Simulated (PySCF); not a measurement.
Electric field gradients of SMILES C[CH2][Zr]([F])([F])[F], C₂H₅F₃Zr

Geometry:
```csv
atom,x (Å),y (Å),z (Å)
Zr1,-0.544,-0.437,-1.505
C2,-0.153,-0.442,0.657
C3,0.698,0.747,1.101
H4,0.340,-1.404,0.901
H5,-1.130,-0.459,1.178
H6,0.892,0.739,2.187
H7,1.681,0.758,0.602
H8,0.206,1.709,0.876
F9,1.184,-0.462,-2.306
F10,-1.511,1.172,-1.816
F11,-1.565,-2.007,-1.844
```

Calculated values (PySCF 2.14 with density-fitted X2C routines): field gradients with picture change, PBE0/pcSseg-1 (x2c-TZVPall-2c with s functions decontracted on Zr), spin–orbit X2C-1e with SNSO screening, gas phase, Gaussian nuclear model, structure from PBE0-D3(BJ)/def2-SVP.

Quadrupole moments (barn): 91Zr -0.176. Density functionals give field gradients at transition metals only roughly, most of all for d10 centres.

Problem. Give Vzz, the asymmetry η and eQq/h.

Solution. 
```json
{"nucleus": "91Zr", "atoms": "Zr1", "Vzz (au)": "0.536", "η": "0.12", "eQq/h (MHz)": "-22.2"}
```

Problem. What do the heavy atoms' gradients become without picture change?

Solution. 
```json
{"atoms": "Zr1", "with picture change": "0.536", "without": "0.612"}
```

Vzz in au. Without picture change the untransformed operator acts on decoupled orbitals, whose amplitude near the nucleus is too large.

Time and hardware: the PySCF run behind this (11 atoms in its input) took 2.7 min of wall time on one thread of Arm Neoverse V1, with a peak memory of 1.4 GiB. The host was shared with other jobs, which can slow a run.
